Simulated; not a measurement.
Isomers of CH8GeOSi

3 of its isomers, all singlets with charge 0: A = `C[SiH2][O][GeH3]`; B = `CO[SiH2][GeH3]`; C = `O[SiH2][CH2][GeH3]`.

Shapes, held fixed at every level: PBE0-D4/def2-TZVP. Flexible molecules stand in one conformer, not always the lowest. Programs: an electronic-structure code.

Electronic energies in kJ/mol, without zero-point or thermal terms.

(1) Which isomer should be the most stable, and roughly by how much?

Answers

(1) A < C < B in rising energy, over a span of 130 kJ/mol, by CCSD(T)/def2-TZVPP. All levels agree on that. The B − A difference spans +106.8 to +132.9 kJ/mol over the levels. Relativity is left out for Ge. Outer-core shells of Ge are correlated in most correlated rows, in sets that cover them unevenly.

```tsv
level	kind	B − A	C − A
PBE-D4/def2-TZVPP	GGA	+106.8	+40.4
B3LYP-D4/def2-TZVPP	global hybrid	+120.1	+51.5
r2SCAN0-D4/def2-TZVPP	global hybrid	+125.5	+47.3
wB97M-V/def2-TZVPP	range-separated hybrid	+127.8	+46.7
B2PLYP/def2-TZVPP	double hybrid	+129.4	+53.2
MP2/def2-SVP	perturbation theory	+132.9	+55.5
CCSD(T)/def2-SVP	coupled cluster or CI	+120.6	+56.1
CCSD(T)/def2-TZVPP	coupled cluster or CI	+129.5	+46.8
```

Timing: 24 timed runs behind this (inputs of 12 atoms) needed 2.7 s to 6.7 min of wall time each (median 11 s), on 4 threads of Arm Neoverse V1 or Arm Neoverse V2 (where recorded). Some hosts were shared, and the program was a development build.
